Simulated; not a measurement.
Reaction (redistribution): `N[SiH2][S][AlH2]` + `[SiH3]CBS` → `N[SiH2]CBS` + `[AlH2][S][SiH3]`

Gas-phase electronic energies from the program, PBE0-D4/def2-TZVP geometries. CCSD(T)/CBS is the MP2 limit (def2-TZVPP, def2-QZVPP) plus CCSD(T) − MP2 in def2-TZVPP, frozen cores. DFT in def2-TZVPP. Each species was taken in one conformer, which may not be the lowest.

| level | ΔE (kJ/mol) |
| --- | --- |
| PBE-D4 | 6.0 |
| ωB97X-V | 4.5 |
| ωB97M-V | 4.8 |
| r2SCAN | 5.7 |

(1) What does CCSD(T)/CBS give? (Estimate.)

Largest T1 diagnostic among the species: 0.013.

## Answers

(1) Computed: +4.8 kJ/mol. The listed levels differ from it by 1.2, -0.3, 0.0, 0.9 kJ/mol.

CCSD(T)/CBS has its own doubt, a few kJ/mol and more with outer-core shells, so smaller differences from it don't rank the levels.

Wall-clock times of runs on species here: CCSD(T)/def2-TZVPP single point (4 runs), 20 s to 7.6 min each. They ran on 2 to 4 threads of various AMD EPYC, Arm Neoverse and Intel Xeon processors. Shared hosts; development build.
